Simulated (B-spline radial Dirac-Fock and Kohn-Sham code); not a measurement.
**Db⁴⁺: non-radiative channels of the 4f5/2 vacancy**

System: the Db⁴⁺ ion in the configuration [Rn] 5f14 6d1 (predicted ground configuration).

Input file task.json (cfg lists n, l and occupation; rrms is the nuclear radius in fm):

```json
{"items": [{
  "Z": 105,
  "q": 4,
  "cfg": [[1, 0, 2], [2, 0, 2], [2, 1, 6], [3, 0, 2], [3, 1, 6], [3, 2, 10], [4, 0, 2], [4, 1, 6], [4, 2, 10], [4, 3, 14], [5, 0, 2], [5, 1, 6], [5, 2, 10], [5, 3, 14], [6, 0, 2], [6, 1, 6], [6, 2, 1]],
  "A": 268,
  "rrms": 5.9599,
  "do": ["binding", "quiet", "decay"],
  "holes": ["K", "L1", "L2", "L3", "M1", "M2", "M3", "M4", "M5", "N1", "N2", "N3", "N4", "N5", "N6", "N7"]
}]}
```

Command: `python xray_run.py task.json out`

Level of theory: independent-particle rates on relativistic LDA orbitals of the hole state (multipoles up to L = 3, Coulomb Auger matrix elements, transition energies from Dirac-Fock); a B-spline atomic structure program. Kinetic energies are configuration averages from the vacuum level; the two-hole energies are estimated from single-hole states.

```
transition  kinetic energy (eV)  width (meV)  share (%)
   N6-O2O5                15.46         41.0        3.6
   N6-O1O6                83.52         90.4        7.9
   N6-O3O4                129.5         40.9        3.6
   N6-O3O5                151.0         26.6        2.3
   N6-O2O6                179.6         84.1        7.3
   N6-O3O6                312.2          125       10.9
   N6-O4O6                454.6          112        9.7
   N6-O5O6                472.6          169       14.7
   N6-O6O6                635.5          109        9.5
   N6-O6O7                638.4          179       15.6
```

The listed channels hold 85 % of the non-radiative rate. Summed by principal shells, of 1.15 eV in all: NOO 92.0 %, NOP 7.9 %.

Values without a named source are computed, but for edge energies of neutral atoms, which are taken from tables.
